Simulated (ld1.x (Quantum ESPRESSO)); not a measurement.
PBE PAW dataset for nitrogen, non-relativistic all-electron reference.

ld1.x (Quantum ESPRESSO) 7.5 was run on this input:

```
&input
   title='N', zed=7., rel=0, dft='PBE', iswitch=3,
   config='[He] 2s2 2p3 3d-2',
   nld=3, rlderiv=1.70, eminld=-3.0, emaxld=5.0, deld=0.02
 /
 &inputp
   pseudotype=3, lpaw=.true., tm=.true., lloc=-2, rcloc=0.65,
   nlcc=.true., rcore=0.60,
   which_augfun='PSQ', rmatch_augfun_nc=.true.,
   file_pseudopw='N.UPF', file_wfcaegen='ae.wfc', file_wfcncgen='nc.wfc', file_beta='beta', file_chi='chi', file_wfcusgen='us.wfc'
 /
5
2S  1  0   2.00   0.00  0.55  0.75  0.0
2S  1  0   0.00   0.05  0.55  0.75  0.0
2P  2  1   3.00   0.00  1.30  1.40  0.0
2P  2  1   0.00   1.35  1.30  1.40  0.0
3D  3  2  -2.00   0.50  1.25  1.55  0.0
 &test
   configts(1)='2s2 2p3'
 /
```

Command:

```bash
ld1.x < N.in > N.out
```

The program printed (shortened: banner, matrices, multipoles, cross overlaps and the repeated all-electron block are left out):

```
Program LD1 v.7.5

     !!!!!!!!!!!!!!!!!!! WARNING !!!!!!!!!!!!!!!!!!!!!!!
     Message from routine ld1_readin:
     US requires at least two energies per channel 3D
     !!!!!!!!!!!!!!!!!!!!!!!!!!!!!!!!!!!!!!!!!!!!!!!!!!!
     --------------------------- All-electron run ----------------------------

     N

     atomic number is  7.00
     dft =PBE   lsd =0 sic =0 latt =0  beta=0.20 tr2=1.0E-14
     Exchange-correlation= PBE
                           (   1   4   3   4   0   0   0)
     mesh =1085 r(mesh) =  99.89202 a.u. xmin = -7.00 dx = 0.01250
     1 Ry =  13.60569312 eV

     n l     nl                  e(Ry)          e(Ha)          e(eV)
     1 0     1S 1( 2.00)       -28.2585       -14.1293      -384.4769
     2 0     2S 1( 2.00)        -1.3640        -0.6820       -18.5577
     2 1     2P 1( 3.00)        -0.5215        -0.2607        -7.0948

     final scf error:  4.0E-15 reached in  29 iterations

     Etot =    -108.842527 Ry,     -54.421263 Ha,   -1480.878020 eV

     Ekin =     108.503513 Ry,      54.251756 Ha,    1476.265496 eV
     Encl =    -255.957393 Ry,    -127.978697 Ha,   -3482.477748 eV
     Eh   =      51.734998 Ry,      25.867499 Ha,     703.890506 eV
     Exc  =     -13.123644 Ry,      -6.561822 Ha,    -178.556274 eV

     normalization and overlap integrals

     s(1S/1S) =  1.000000  <r> =   0.2299  <r2> =    0.0715  r(max) =   0.1483
     s(2S/2S) =  1.000000  <r> =   1.3207  <r2> =    2.1186  r(max) =   1.0167
     s(2P/2P) =  1.000000  <r> =   1.4840  <r2> =    2.9187  r(max) =   0.9793

     ------------------------ End of All-electron run ------------------------

     --------------------- Generating PAW atomic setup --------------------

      Generating local potential from pseudized AE potential:
      Matching radius rcloc =   0.6500
      Enforcing V''(0)=0 (lloc=-2)

      Local pseudo, rcloc= 0.656 Estimated cut-off energy=    65.36 Ry

      Computing core charge for nlcc:

       r > 0.60 : true rho core
       r < 0.60 : rho core = a sin(br)/r    a=   1.39  b=   4.53

      Integrated core pseudo-charge :   0.23
      Wfc-us  2S rcutus= 0.744  Estimated cut-off energy=    74.37 Ry
      Wfc-us  2S rcutus= 0.744  Estimated cut-off energy=    76.13 Ry
      Wfc-us  2P rcutus= 1.390  Estimated cut-off energy=    39.90 Ry
      Wfc-us  2P rcutus= 1.390  Estimated cut-off energy=    51.46 Ry
      Wfc-us  3D rcutus= 1.536  Estimated cut-off energy=    43.48 Ry

     Required augmentation: PSQ   radius:    1.550000

     Q pseudized with Bessel functions
     Expected ecutrho=    1200.5514 due to l1=  0   l2=  2

     Estimated PAW energy =  -27.592430 Ryd

     ------------------- End of pseudopotential generation -------------------

     Computing logarithmic derivative in   1.70806
     Computing logarithmic derivative in   1.70806
     Computing the partial wave expansion
     R is outside the sphere for l=    0 j= 0.00
     R is outside the sphere for l=    0 j= 0.00
     R is outside the sphere for l=    1 j= 0.00
     R is outside the sphere for l=    1 j= 0.00
     R is outside the sphere for l=    2 j= 0.00

     ---------------------- Testing the pseudopotential ----------------------

     N

     atomic number is  7.00   valence charge is  5.00
     dft = SLA  PW   PBX  PBC   lsd =0 sic =0 latt =0  beta=0.20 tr2=1.0E-14
     mesh =1085 r(mesh) =  99.89202 xmin = -7.00 dx = 0.01250

     n l     nl             e AE (Ry)        e PS (Ry)    De AE-PS (Ry)
     1 0     2S   1( 2.00)       -1.36397       -1.36397        0.00000
     2 1     2P   1( 3.00)       -0.52146       -0.52146        0.00000

     eps = 1.1E-17  iter =  1

     Etot =    -108.842527 Ry,     -54.421263 Ha,   -1480.878020 eV
     Etotps =   -27.592430 Ry,     -13.796215 Ha,    -375.414130 eV

     Ekin =      20.431662 Ry,      10.215831 Ha,     277.986921 eV
     Encl =     -51.233003 Ry,     -25.616501 Ha,    -697.060515 eV
     Ehrt =      16.332555 Ry,       8.166278 Ha,     222.215737 eV
     Ecxc =     -13.123644 Ry,      -6.561822 Ha,    -178.556274 eV
     (Ecc =      -0.254245 Ry,      -0.127122 Ha,      -3.459176 eV)

     ---------------------- End of pseudopotential test ----------------------
```

The ghost test of this file was not conclusive. Its overlap operator is not positive definite in a basis up to 400 Ry (lowest eigenvalue d -4.77), so the file is unfit for use: the generalised eigenproblem breaks down once the basis is large enough, and its test numbers describe a broken file.

Generation and configuration tests took about 1.4 s on one core of a shared server CPU.

Transferability test of the new file with ld1.x, input:

```
&input
   title='N', zed=7., rel=0, dft='PBE', iswitch=2,
   config='[He] 2s2 2p3 3d-2'
 /
 &test
   file_pseudo='N.UPF', nconf=8,
   configts(1)='2s2 2p3',
   configts(2)='2s2 2p2',
   configts(3)='2s2 2p1',
   configts(4)='2s2 2p0',
   configts(5)='2s2 2p3.3',
   configts(6)='2s1 2p0',
   configts(7)='2s0 2p5',
   configts(8)='2s1 2p4'
 /
```

```bash
ld1.x < N.test.in > N.test.out
```

Pseudopotential blocks of its output, shortened (energy terms left out):

```
     ---------------------- Testing the pseudopotential ----------------------

     n l     nl             e AE (Ry)        e PS (Ry)    De AE-PS (Ry)
     1 0     2S   1( 2.00)       -1.36397       -1.36397        0.00000
     2 1     2P   1( 3.00)       -0.52146       -0.52146        0.00000

     eps = 1.8E-17  iter =  1

     Etot =    -108.842527 Ry,     -54.421263 Ha,   -1480.878020 eV
     Etotps =   -27.592430 Ry,     -13.796215 Ha,    -375.414130 eV

     ---------------------- End of pseudopotential test ----------------------

          ---------------------- Testing the pseudopotential ----------------------

     n l     nl             e AE (Ry)        e PS (Ry)    De AE-PS (Ry)
     1 0     2S   1( 2.00)       -2.38383       -2.38390        0.00007
     2 1     2P   1( 2.00)       -1.52095       -1.52097        0.00003

     eps = 5.3E-16  iter =  6

     Etot =    -107.843157 Ry,     -53.921579 Ha,   -1467.280906 eV
     Etotps =   -26.593058 Ry,     -13.296529 Ha,    -361.816986 eV
     dEtot_ae =       0.999369 Ry
     dEtot_ps =       0.999372 Ry,   Delta E=      -0.000002 Ry

     ---------------------- End of pseudopotential test ----------------------

          ---------------------- Testing the pseudopotential ----------------------

     n l     nl             e AE (Ry)        e PS (Ry)    De AE-PS (Ry)
     1 0     2S   1( 2.00)       -3.61062       -3.61101        0.00039
     2 1     2P   1( 1.00)       -2.75729       -2.75752        0.00023

     eps = 3.8E-15  iter =  9

     Etot =    -105.722074 Ry,     -52.861037 Ha,   -1438.422091 eV
     Etotps =   -24.471861 Ry,     -12.235931 Ha,    -332.956636 eV
     dEtot_ae =       3.120453 Ry
     dEtot_ps =       3.120568 Ry,   Delta E=      -0.000115 Ry

     ---------------------- End of pseudopotential test ----------------------

          ---------------------- Testing the pseudopotential ----------------------

     n l     nl             e AE (Ry)        e PS (Ry)    De AE-PS (Ry)
     1 0     2S   1( 2.00)       -5.00389       -5.00486        0.00098
     2 1     2P   1( 0.00)       -4.19515       -4.19540        0.00025

     eps = 1.9E-15  iter =  6

     Etot =    -102.261414 Ry,     -51.130707 Ha,   -1391.337418 eV
     Etotps =   -21.010882 Ry,     -10.505441 Ha,    -285.867615 eV
     dEtot_ae =       6.581113 Ry
     dEtot_ps =       6.581547 Ry,   Delta E=      -0.000435 Ry

     ---------------------- End of pseudopotential test ----------------------

          ---------------------- Testing the pseudopotential ----------------------

     n l     nl             e AE (Ry)        e PS (Ry)    De AE-PS (Ry)
     1 0     2S   1( 2.00)       -1.10976       -1.10976       -0.00000
     2 1     2P   1( 3.30)       -0.27756       -0.27757        0.00000

     eps = 4.2E-15  iter =  6

     Etot =    -108.961629 Ry,     -54.480814 Ha,   -1482.498481 eV
     Etotps =   -27.711530 Ry,     -13.855765 Ha,    -377.034573 eV
     dEtot_ae =      -0.119102 Ry
     dEtot_ps =      -0.119100 Ry,   Delta E=      -0.000001 Ry

     ---------------------- End of pseudopotential test ----------------------

          ---------------------- Testing the pseudopotential ----------------------

     n l     nl             e AE (Ry)        e PS (Ry)    De AE-PS (Ry)
     1 0     2S   1( 1.00)       -6.43225       -6.43491        0.00267
     2 1     2P   1( 0.00)       -5.70048       -5.70186        0.00138

     eps = 7.5E-15  iter =  7

     Etot =     -96.545478 Ry,     -48.272739 Ha,   -1313.568140 eV
     Etotps =   -15.293194 Ry,      -7.646597 Ha,    -208.074500 eV
     dEtot_ae =      12.297049 Ry
     dEtot_ps =      12.299236 Ry,   Delta E=      -0.002187 Ry

     ---------------------- End of pseudopotential test ----------------------

          ---------------------- Testing the pseudopotential ----------------------

     n l     nl             e AE (Ry)        e PS (Ry)    De AE-PS (Ry)
     1 0     2S   1( 0.00)       -1.42642       -1.42654        0.00012
     2 1     2P   1( 5.00)       -0.58013       -0.58014        0.00001

     eps = 4.1E-15  iter = 10

     Etot =    -107.153490 Ry,     -53.576745 Ha,   -1457.897502 eV
     Etotps =   -25.903329 Ry,     -12.951665 Ha,    -352.432749 eV
     dEtot_ae =       1.689037 Ry
     dEtot_ps =       1.689100 Ry,   Delta E=      -0.000063 Ry

     ---------------------- End of pseudopotential test ----------------------

          ---------------------- Testing the pseudopotential ----------------------

     n l     nl             e AE (Ry)        e PS (Ry)    De AE-PS (Ry)
     1 0     2S   1( 1.00)       -1.39661       -1.39665        0.00003
     2 1     2P   1( 4.00)       -0.55206       -0.55207        0.00001

     eps = 4.2E-16  iter =  9

     Etot =    -107.998949 Ry,     -53.999475 Ha,   -1469.400564 eV
     Etotps =   -26.748846 Ry,     -13.374423 Ha,    -363.936592 eV
     dEtot_ae =       0.843577 Ry
     dEtot_ps =       0.843584 Ry,   Delta E=      -0.000006 Ry

     ---------------------- End of pseudopotential test ----------------------
```
